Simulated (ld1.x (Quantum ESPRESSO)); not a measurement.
**Transferability test, PAW potential for astatine**

ld1.x (Quantum ESPRESSO) 7.5 input, shortened:

```
&input
   title='At', zed=85., rel=0, dft='PBE', iswitch=3,
   config='[Xe] 4f14 5d10 6s1.5 6p5.5'
 /
 &inputp
   pseudotype=3, lpaw=.true., tm=.true., lloc=-2, rcloc=1.25,
   nlcc=.false.,
   which_augfun='BESSEL', rmatch_augfun=1.45
 /
6
6S  1  0   1.50   0.00  1.90  2.10  0.0
6S  1  0   0.00   0.30  1.90  2.10  0.0
6P  2  1   5.50   0.00  2.05  2.35  0.0
6P  2  1   0.00  -0.20  2.05  2.35  0.0
5D  3  2  10.00   0.00  1.50  1.60  0.0
5D  3  2   0.00  -2.95  1.50  1.60  0.0
 &test
   configts(1)='5d10 6s1.5 6p5.5'
 /
```

Energies are relative to the spin-unpolarised reference configuration 5d10 6s1.5 6p5.5; without spin polarisation the order of configurations can differ from experiment. Not all tests gave a result: test run stopped at test 4 of 7 (negative rho).

| valence configuration | charge | ΔE all-electron (eV) | error AE − PS (meV) |
| --- | --- | --- | --- |
| 5d10 6s2 6p5 | 0 | -4.123 | +0.2 |
| 5d10 6s2 6p4 | +1 | 6.430 | +0.7 |
| 5d10 6s2 6p3 | +2 | 25.019 | +0.7 |

Levels in the configuration 5d10 6s2 6p4:

```csv
level,all-electron (eV),pseudo (eV)
5d,-53.428,-53.423
6s,-23.134,-23.134
6p,-14.448,-14.448
```

Note: ghost state, extra bound levels that the all-electron valence spectrum of the same l lacks: s at -93.5 eV. A true bound ghost makes a file unfit for plane-wave use.

Run time: the calculation behind this took 1.1 s on one thread (processor not recorded).
